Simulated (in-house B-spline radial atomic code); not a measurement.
Ionisation energies along the 95-electron series, configuration 1s2 2s2 2p6 3s2 3p6 3d10 4s2 4p6 4d10 4f14 5s2 5p6 5d10 5f5/2(6) 5f7/2(3) 6s2 6p6, as differences of self-consistent energies. Dirac energy differences include first-order Breit, QED and recoil terms. NIST's values go from ground level to ground level; the uncertainty of those that are theory runs from under 0.1 % in few-electron ions to several per cent in heavy many-electron ones. Computed with a B-spline radial code for spherical atoms: Dirac-Hartree-Fock, jj configuration that fills j = l - 1/2 first, finite nuclei.

For ions that NIST doesn't list, the configuration is carried over from the isoelectronic series.

A number in brackets counts the electrons of a j subshell.

| ion | configuration after | ionisation energy (eV) | IE/(q+1)² (eV) | -ε less Coulomb ΔSCF (eV) | Breit and QED recoil part (eV) | tabulated value (eV) | tabulated kind | computed minus tabulated (eV) |
| --- | --- | --- | --- | --- | --- | --- | --- | --- |
| Bk2+ | [Rn] 5f5/2(6) 5f7/2(2) | 19.5 | 2.1704 | 2.8605 | 0.14391 | 21.6 | semi-empirical | -2.1 |
| Cf3+ | [Rn] 5f5/2(6) 5f7/2(2) | 35.8 | 2.2393 | 2.7577 | 0.17335 | 37.7 | semi-empirical | -1.9 |
| Es4+ | [Rn] 5f5/2(6) 5f7/2(2) | 54.0 | 2.1618 | 2.6882 | 0.1969 | 54.1 | tabulated theory | -0.1 |
| Fm5+ | [Rn] 5f5/2(6) 5f7/2(2) | 74.0 | 2.0548 | 2.6366 | 0.21701 | 74 | tabulated theory | 0.0 |
| Md6+ | [Rn] 5f5/2(6) 5f7/2(2) | 95.5 | 1.9485 | 2.5964 | 0.2348 | 96 | tabulated theory | -0.5 |
| No7+ | [Rn] 5f5/2(6) 5f7/2(2) | ? | ? | ? | ? | ? | tabulated theory | ? |
| Lr8+ | [Rn] 5f5/2(6) 5f7/2(2) | 142.9 | 1.764 | - | 0.26534 | 143 | tabulated theory | -0.1 |
| Rf9+ | [Rn] 5f5/2(6) 5f7/2(2) | ? | ? | ? | ? | ? | tabulated theory | ? |
| Db10+ | [Rn] 5f5/2(6) 5f7/2(2) | 195.8 | 1.6182 | - | 0.2908 | 196 | tabulated theory | -0.2 |
| Sg11+ | [Rn] 5f5/2(6) 5f7/2(2) | ? | ? | ? | ? | ? | tabulated theory | ? |
| Bh12+ | [Rn] 5f5/2(6) 5f7/2(2) | 253.9 | 1.5025 | - | 0.31204 | 255 | tabulated theory | -1.1 |
| Hs13+ | [Rn] 5f5/2(6) 5f7/2(2) | 284.9 | 1.4534 | - | 0.32122 | 285 | tabulated theory | -0.1 |
| Mt14+ | [Rn] 5f5/2(6) 5f7/2(2) | 317.1 | 1.4091 | - | 0.32943 | 318 | tabulated theory | -0.9 |
| Ds15+ | [Rn] 5f5/2(6) 5f7/2(2) | 350.5 | 1.3689 | - | 0.33671 | 352 | tabulated theory | -1.5 |
| Rg16+ | [Rn] 5f5/2(6) 5f7/2(2) | 385.0 | 1.3323 | - | 0.34307 | - | - | - |
| Cn17+ | [Rn] 5f5/2(6) 5f7/2(2) | 420.8 | 1.2988 | - | 0.34844 | - | - | - |
| Fl19+ | [Rn] 5f5/2(6) 5f7/2(2) | 495.9 | 1.2397 | - | 0.35617 | - | - | - |
| Mc20+ | [Rn] 5f5/2(6) 5f7/2(2) | 535.1 | 1.2135 | - | 0.35848 | - | - | - |
| Lv21+ | [Rn] 5f5/2(6) 5f7/2(2) | 575.5 | 1.1892 | - | 0.35965 | - | - | - |
| Ts22+ | [Rn] 5f5/2(6) 5f7/2(2) | 617.1 | 1.1665 | - | 0.35969 | - | - | - |
| Og23+ | [Rn] 5f5/2(6) 5f7/2(2) | 659.8 | 1.1454 | - | 0.35852 | - | - | - |

(1) Fill in the row of No7+.

(2) Fill in the row of Rf9+.

(3) Fill in the row of Sg11+.

Results:

(1) ionisation energy (eV): 118.5; IE/(q+1)² (eV): 1.8511; -ε less Coulomb ΔSCF (eV): 2.5642; Breit and QED recoil part (eV): 0.2508; tabulated value (eV): 119; computed minus tabulated (eV): -0.5.

(2) ionisation energy (eV): 168.7; IE/(q+1)² (eV): 1.6868; Breit and QED recoil part (eV): 0.27863; tabulated value (eV): 169; computed minus tabulated (eV): -0.3.

(3) ionisation energy (eV): 224.2; IE/(q+1)² (eV): 1.5571; Breit and QED recoil part (eV): 0.30191; tabulated value (eV): 224; computed minus tabulated (eV): 0.2.

Timing: 42 timed runs behind this took 0.98 to 3.4 s of wall time each (median 1.6 s), on one thread (processor not recorded).
